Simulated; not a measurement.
Polarisability of the polonium ion Po6+, [Xe] 4f14 5d10, at imaginary frequency. Calculated with a radial shooting solver on a logarithmic mesh with Libxc functionals: non-relativistic Kohn-Sham, exchange-only LDA, spin-polarised, spherical densities, point nucleus; relativity is left out, which matters for an element this heavy. Response by self-consistent Sternheimer equations with the Hartree and adiabatic exchange-only LDA kernel.

w (hartree),alpha1(iw) (bohr^3),alpha2(iw) (bohr^5)
0.00266,2.142,3.934
0.0143,2.142,3.934
0.0360,2.141,3.933
0.0697,2.140,3.929
0.118,2.136,3.919
0.186,2.129,3.896
0.280,2.113,3.851
0.413,2.080,3.761
0.605,2.015,3.595
0.892,1.888,3.312
1.35,1.656,2.872
2.12,1.276,2.260
3.59,0.7784,1.481
6.94,0.3325,0.6652
17.5,0.08774,0.1461

Static values: alpha1 = 2.142 bohr^3 (0.3174 angstrom^3; uncoupled 3.279), alpha2 = 3.934 bohr^5, alpha3 = 11.01 bohr^7. The dipole shielding factor is 0.929, as the force sum rule N/Z = 0.929 demands.

The run behind this took 1.2 s of wall time on one thread (processor not recorded).
